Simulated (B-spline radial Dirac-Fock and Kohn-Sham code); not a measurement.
# Subshell cross sections of U, photon energy 4210 eV

System: the free uranium atom, configuration [Rn] 5f3 6d1 7s2.

These are calculated numbers from a radial finite-basis atomic code; the model is Dirac-Hartree-Slater photoionisation with all multipoles and Dirac-Fock thresholds. The asymmetry parameter β is from the dipole term alone. Kinetic energies are from the vacuum level. Open shells are spread statistically over j, without multiplet splitting.

The last column is dσ/dΩ = σ/(4π) · [1 − (β/2) P₂(cos θ)] at θ = 90° from the beam of unpolarised light.

| subshell | electrons | binding (eV) | kinetic (eV) | σ (kb) | β | dσ/dΩ (kb/sr) |
| --- | --- | --- | --- | --- | --- | --- |
| 3d3/2 | 4 | 3735.8 | 474.2 | 135 | 0.56 | 12.3 |
| 3d5/2 | 6 | 3559.9 | 650.1 | 186 | 0.83 | 17.8 |
| 4s | 2 | 1454.8 | 2755.2 | 7.06 | 1.76 | 0.810 |
| 4p1/2 | 2 | 1288.3 | 2921.7 | 8.94 | 1.64 | 1.00 |
| 4p3/2 | 4 | 1057.2 | 3152.8 | 21.6 | 1.62 | 2.41 |
| 4d3/2 | 4 | 791.1 | 3418.9 | 23.1 | 1.36 | 2.46 |
| 4d5/2 | 6 | 748.6 | 3461.4 | 31.5 | 1.37 | 3.36 |
| 4f5/2 | 6 | 396.9 | 3813.1 | 11.0 | 1.05 | 1.11 |
| 4f7/2 | 8 | 386.3 | 3823.7 | 13.6 | 1.02 | 1.36 |
| 5s | 2 | 333.4 | 3876.6 | 1.97 | 1.79 | 0.227 |
| 5p1/2 | 2 | 266.7 | 3943.3 | 2.30 | 1.71 | 0.262 |
| 5p3/2 | 4 | 212.8 | 3997.2 | 5.14 | 1.69 | 0.582 |
| 5d3/2 | 4 | 112.1 | 4097.9 | 4.31 | 1.43 | 0.466 |
| 5d5/2 | 6 | 104.0 | 4106.0 | 5.80 | 1.40 | 0.623 |
| 5f5/2 | 1.29 | 6.34 | 4203.7 | 0.213 | 1.06 | 0.0215 |
| 5f7/2 | 1.71 | 5.59 | 4204.4 | 0.257 | 1.03 | 0.0257 |
| 6s | 2 | 55.29 | 4154.7 | 0.416 | 1.79 | 0.0479 |
| 6p1/2 | 2 | 34.01 | 4176.0 | 0.413 | 1.73 | 0.0471 |
| 6p3/2 | 4 | 24.86 | 4185.1 | 0.839 | 1.70 | 0.0952 |
| 6d3/2 | 0.4 | 4.67 | 4205.3 | 0.0312 | 1.44 | 0.00337 |
| 6d5/2 | 0.6 | 4.41 | 4205.6 | 0.0379 | 1.40 | 0.00407 |
| 7s | 2 | 5.24 | 4204.8 | 0.0425 | 1.79 | 0.00490 |

Branching ratios of the spin-orbit partners (statistical value in brackets): 3d 1.37 (1.50), 4p 2.41 (2.00), 4d 1.36 (1.50), 4f 1.23 (1.33), 5p 2.23 (2.00), 5d 1.35 (1.50), 5f 1.20 (1.33), 6p 2.03 (2.00), 6d 1.21 (1.50).

Run: 11 s of CPU time on 1 thread of Intel(R) Xeon(R) Platinum 8488C (shared host), peak memory 0.55 GiB.
